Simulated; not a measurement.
Computed order of ionisation of rutherfordium. At each step one electron was removed from each of the four highest sub-shells of the ion before, moves of one valence electron (up to charge 6) and the configuration listed by NIST were tried, and the lowest configuration was kept. All-electron calculation, Dirac Kohn-Sham, BLYP, spin-unpolarised, spherical densities, finite nucleus; Fermi nuclear charge, rms radius of each element as measured or else 0.836 A^(1/3) + 0.57 fm. Program: a radial shooting solver on a logarithmic mesh with Libxc functionals. Sub-shells are occupied by j as written (lower j first in brackets).

Rf14+: lowest configuration found [Hg] 5f(5/2: 6, 7/2: 2) 6p(1/2: 2, 3/2: 0); margin to the next tried (eV) 4.062; IE (eV) 277.17
Rf15+: lowest configuration found [Hg] 5f(5/2: 6, 7/2: 1) 6p(1/2: 2, 3/2: 0); margin to the next tried (eV) 4.213; IE (eV) 304.06
Rf16+: lowest configuration found [Hg] 5f(5/2: 6, 7/2: 0) 6p(1/2: 2, 3/2: 0); margin to the next tried (eV) 4.366; IE (eV) 334.73
Rf17+: lowest configuration found [Hg] 5f(5/2: 6, 7/2: 0) 6p(1/2: 1, 3/2: 0); margin to the next tried (eV) 1.402; IE (eV) 356.39
Rf18+: lowest configuration found [Hg] 5f(5/2: 6, 7/2: 0); margin to the next tried (eV) 3.901; IE (eV) 384.80
Rf19+: lowest configuration found [Hg] 5f(5/2: 5, 7/2: 0); margin to the next tried (eV) 28.920; IE (eV) 414.21
Rf20+: lowest configuration found [Hg] 5f(5/2: 4, 7/2: 0); margin to the next tried (eV) 24.993; IE (eV) 444.23
Rf21+: lowest configuration found [Hg] 5f(5/2: 3, 7/2: 0); margin to the next tried (eV) 20.893; IE (eV) 474.84
Rf22+: lowest configuration found [Hg] 5f(5/2: 2, 7/2: 0); margin to the next tried (eV) 16.622; IE (eV) 506.03
Rf23+: lowest configuration found [Hg] 5f(5/2: 1, 7/2: 0); margin to the next tried (eV) 12.185; IE (eV) 537.79
Rf24+: lowest configuration found [Hg]; margin to the next tried (eV) 7.586; IE (eV) 572.93
Rf25+: lowest configuration found [Xe] 4f14 5d10 6s1; margin to the next tried (eV) 160.65; IE (eV) 597.85
Rf26+: lowest configuration found [Xe] 4f14 5d10; NIST configuration same; margin to the next tried (eV) 164.34; IE (eV) 791.06; NIST IE (eV) 791; kind theory
Rf27+: lowest configuration found [Xe] 4f14 5d(3/2: 4, 5/2: 5); NIST configuration same; margin to the next tried (eV) 23.444; IE (eV) 826.79; NIST IE (eV) 825; kind theory

Reference values: NIST Atomic Spectra Database (exp. = measured, semi-emp. = semi-empirical, theory = theoretical value adopted there). Spin polarisation and multiplet splitting are left out, so open shells lie too high by an amount that depends on their filling.

Beside tabulated values, note that spin-unpolarised runs miss the spin-polarisation part of the exchange energy of open shells.

Time and hardware: 15 timed runs behind this needed 0.2 to 0.25 s of wall time each (median 0.23 s), on one thread (processor not recorded).
